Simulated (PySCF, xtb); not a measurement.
In(Cl)2(OH)(OH2) (Cl₂H₃InO₂), SMILES O.[Cl][In]([Cl])[OH] (of its parts, which are bonded in the computed structure), neutral, multiplicity 1.

xtb 6.7.1 with GFN2-xTB at its own geometry gives an orbital gap of 3.61 eV and a dipole moment of 2.54 D.

Geometry: B3LYP-D3(BJ)/def2-SVP. The structure was generated by enumeration; whether it is a known compound was not checked. The def2 effective core potentials stand for the cores of In; spin–orbit coupling is left out. Other conformers were not sampled.

### Question
What does PySCF with PBE/def2-TZVP give? (Estimate from the structure and the level; the computed values follow.)

### Answer
gap 4.21 eV (levels -7.31 and -3.10 eV), dipole 3.06 D.
